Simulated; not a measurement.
The numbers below are computed, except where a source is named.
Sn V, configuration [Kr] 4d9.5 5p0.5 (fractional occupations, a model configuration).

Level of theory: scalar-relativistic Kohn-Sham, exchange-only B88, spin-polarised, spherical densities, finite nucleus; open shells are filled with parallel spins first (spin-orbit coupling, left out, can overturn this in heavy ions); Fermi nuclear charge, rms radius 4.6519 fm (a radial shooting solver on a logarithmic mesh with Libxc functionals).

Energy parts (Ry):
total: -12342.52943
kinetic: 12890.98568
electron-nucleus: -29697.32041
Hartree: 4787.03712
exchange: -323.23183

Orbitals (lengths in bohr, moments of r in powers of bohr):
| orbital | occ. | eigenvalue (Ry) | <r^4> |
|---|---|---|---|
| 1s up | 1 | -2136.112 | 3.405e-06 |
| 1s down | 1 | -2136.110 | 3.405e-06 |
| 2s up | 1 | -325.3489 | 0.0005923 |
| 2s down | 1 | -325.3385 | 0.0005923 |
| 2p up | 3 | -292.4508 | 0.0004260 |
| 2p down | 3 | -292.4422 | 0.0004259 |
| 3s up | 1 | -65.47151 | 0.02647 |
| 3s down | 1 | -65.46511 | 0.02646 |
| 3p up | 3 | -54.72134 | 0.02800 |
| 3p down | 3 | -54.71408 | 0.02799 |
| 3d up | 5 | -38.16254 | 0.02548 |
| 3d down | 5 | -38.15233 | 0.02546 |
| 4s up | 1 | -13.15515 | 0.8405 |
| 4s down | 1 | -13.11535 | 0.8391 |
| 4p up | 3 | -9.89107 | 1.203 |
| 4p down | 3 | -9.85006 | 1.199 |
| 4d up | 5 | -5.13843 | 3.019 |
| 4d down | 4.5 | -5.09254 | 2.969 |
| 5p up | 0.5 | -2.75413 | 52.18 |
| 5p down | 0 | -2.66119 | 52.36 |

The highest occupied level is 5p up at -37.472 eV. Spin moment in Bohr magnetons: 1. The density falls to 0.001 e/bohr^3 at r = 3.20 bohr. Summed over all electrons, <r^2> = 24.67 bohr^2, which gives a Langevin (diamagnetic) susceptibility term of -19.5 x 10^-6 cm^3/mol. The spin density at the nucleus is -0.5865 e/bohr^3 (1s -0.0895, 2s -0.2792, 3s 0.0734, 4s -0.2912).

Timing: the run behind this took 0.36 s on one thread (processor not recorded).
